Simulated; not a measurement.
Species: H2B2O, SMILES `B=BO` (charge 0, multiplicity 1).

Q: Give a relaxed geometry from B3LYP-D3(BJ)/def2-TZVP.

A: One answer among several that fit: the end point of this relaxation (other conformers can exist; outside a Z-matrix the atoms follow the SMILES, hydrogens last).
Z-matrix (Å, degrees):
```
B
O 1 1.3192
H 2 0.9670 1 116.11
B 1 1.5109 3 157.33 2 179.98
H 4 1.1694 3 164.88 2 -179.99
```
